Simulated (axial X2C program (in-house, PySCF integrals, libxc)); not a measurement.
**BkO: the levels of the configuration f8 s1**

Calculated with an axial X2C code built on PySCF integrals: two-component X2C with atomic mean-field Coulomb and Gaunt terms, basis Bk dyall-v2z, O dyall-v2z (cores contracted in-house). Orbitals come from Hartree–Fock averaged over the configuration Bk f8 s1; CI then distributes these electrons over the f, s shells of Bk.

R = 1.826 Å (near the minimum of the configuration average).

Lowest levels of this model:

```json
{"Ω": "13/2", "energy (cm⁻¹)": "0", "g∥": "19.60", "μ (D)": "-5.68", "configuration": "100% f8 s1"}
{"Ω": "11/2", "energy (cm⁻¹)": "451", "g∥": "16.28", "μ (D)": "-5.66", "configuration": "100% f8 s1"}
{"Ω": "9/2", "energy (cm⁻¹)": "1008", "g∥": "12.84", "μ (D)": "-5.63", "configuration": "100% f8 s1"}
{"Ω": "7/2", "energy (cm⁻¹)": "1648", "g∥": "9.38", "μ (D)": "-5.61", "configuration": "100% f8 s1"}
{"Ω": "5/2", "energy (cm⁻¹)": "2345", "g∥": "5.97", "μ (D)": "-5.59", "configuration": "100% f8 s1"}
{"Ω": "11/2", "energy (cm⁻¹)": "2770", "g∥": "15.97", "μ (D)": "-5.68", "configuration": "100% f8 s1"}
{"Ω": "3/2", "energy (cm⁻¹)": "3053", "g∥": "2.77", "μ (D)": "-5.57", "configuration": "100% f8 s1"}
{"Ω": "9/2", "energy (cm⁻¹)": "3485", "g∥": "12.77", "μ (D)": "-5.64", "configuration": "100% f8 s1"}
{"Ω": "1/2", "energy (cm⁻¹)": "3630", "g∥": "0.43", "μ (D)": "-5.55", "configuration": "100% f8 s1"}
{"Ω": "7/2", "energy (cm⁻¹)": "4245", "g∥": "9.53", "μ (D)": "-5.59", "configuration": "100% f8 s1"}
{"Ω": "5/2", "energy (cm⁻¹)": "4964", "g∥": "6.39", "μ (D)": "-5.56", "configuration": "100% f8 s1"}
{"Ω": "1/2", "energy (cm⁻¹)": "5327", "g∥": "1.97", "μ (D)": "-5.58", "configuration": "100% f8 s1"}
{"Ω": "3/2", "energy (cm⁻¹)": "5418", "g∥": "3.90", "μ (D)": "-5.54", "configuration": "100% f8 s1"}
{"Ω": "11/2", "energy (cm⁻¹)": "5436", "g∥": "16.75", "μ (D)": "-5.64", "configuration": "100% f8 s1"}
{"Ω": "9/2", "energy (cm⁻¹)": "5467", "g∥": "12.80", "μ (D)": "-5.63", "configuration": "100% f8 s1"}
{"Ω": "7/2", "energy (cm⁻¹)": "5764", "g∥": "8.97", "μ (D)": "-5.62", "configuration": "100% f8 s1"}
{"Ω": "5/2", "energy (cm⁻¹)": "6213", "g∥": "5.34", "μ (D)": "-5.61", "configuration": "100% f8 s1"}
{"Ω": "3/2", "energy (cm⁻¹)": "6670", "g∥": "2.56", "μ (D)": "-5.60", "configuration": "100% f8 s1"}
{"Ω": "1/2", "energy (cm⁻¹)": "6782", "g∥": "1.10", "μ (D)": "-5.57", "configuration": "100% f8 s1"}
{"Ω": "3/2", "energy (cm⁻¹)": "7543", "g∥": "6.02", "μ (D)": "-5.58", "configuration": "100% f8 s1"}
{"Ω": "1/2", "energy (cm⁻¹)": "7652", "g∥": "1.40", "μ (D)": "-5.56", "configuration": "100% f8 s1"}
{"Ω": "7/2", "energy (cm⁻¹)": "7917", "g∥": "10.37", "μ (D)": "-5.52", "configuration": "100% f8 s1"}
{"Ω": "9/2", "energy (cm⁻¹)": "7921", "g∥": "14.78", "μ (D)": "-5.53", "configuration": "100% f8 s1"}
{"Ω": "5/2", "energy (cm⁻¹)": "7941", "g∥": "7.53", "μ (D)": "-5.47", "configuration": "100% f8 s1"}
```

g∥ is the magnitude of 2⟨Lz + ge Sz⟩ for the +Ω component. μ is positive if the O end is positive.

Task: From Ω and g∥ of the lowest level, whose 2⟨Lz + ge Sz⟩ is positive, find ⟨Sz⟩ and ⟨Lz⟩ (ge = 2.0023).

Result: Ω = ⟨Lz⟩ + ⟨Sz⟩ = 13/2 and ⟨Lz⟩ + ge⟨Sz⟩ = 9.800, so ⟨Sz⟩ = 3.29 and ⟨Lz⟩ = 3.21.

Occupations of the active spinors in the lowest level by ω, shell by shell in order of energy: -7/2: 0.00; -5/2: 0.96 0.04; -3/2: 0.93 0.07; -1/2: 0.84 0.16 0.00; 1/2: 0.55 0.45 1.00; 3/2: 0.39 0.61; 5/2: 1.00 1.00; 7/2: 1.00. The leading determinant has weight 0.24 among 325.

This point took 1.8 s on 1 thread of Arm Neoverse V2 (shared host).

Dynamic correlation is missing, so gaps between terms are too wide and other configurations may lie lower; the lowest level listed is that of this model, not necessarily the ground state. At most 4 roots were kept for each Ω > 0 (twice that for Ω = 0) within 2.2 eV of the lowest, so higher up levels can be missing between those listed; levels with Ω > 0 are doubly degenerate and listed once, Ω = 0 levels singly.
